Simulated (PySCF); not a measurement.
**Levels along the 19-electron series**

One electron added to the closed shell [Ar]: EOM-EA-CCSD calculated with PySCF 2.14, two-component X2C-1e with screened spin-orbit coupling, each ion in its own even-tempered basis, [Ne] frozen, the virtual space cut to natural spinors and corrected at second order; no Breit or QED terms. Binding energy of 3d3/2 and energies of the other levels above it, in eV.

```csv
ion,3d3/2 binding,3d5/2 − 3d3/2,4s1/2 − 3d3/2,NIST ionisation energy
Bk(78+),10469.9,266.41,3958.0,10480 ± 120 (t)
Cf(79+),10734.0,278.81,4049.9,10740 ± 140 (t)
Fm(81+),11274.7,306.09,4213.3,11280 ± 160 (t)
Md(82+),11551.1,320.97,4295.1,11560 ± 170 (t)
No(83+),11829.8,335.31,4387.2,11840 ± 190 (t)
Lr(84+),12111.9,350.10,4467.4,12120 ± 200 (t)
Rf(85+),12399.1,366.59,4548.5,12410 ± 220 (t)
Db(86+),12688.7,382.43,4639.6,12700 ± 240 (t)
Sg(87+),12983.3,400.02,4720.1,12990 ± 250 (t)
```

Problem. Estimate the missing row, Es(80+).

Solution. The calculation gives 3d3/2 binding 11003.2; 3d5/2 − 3d3/2 292.73; 4s1/2 − 3d3/2 4132.4. The NIST ionisation energy is 11010 ± 150 (t).

Each ion has its own basis, which adds noise of up to about 0.1 % of the binding energies along the series.

NIST values marked (s) are semi-empirical, (t) theoretical.
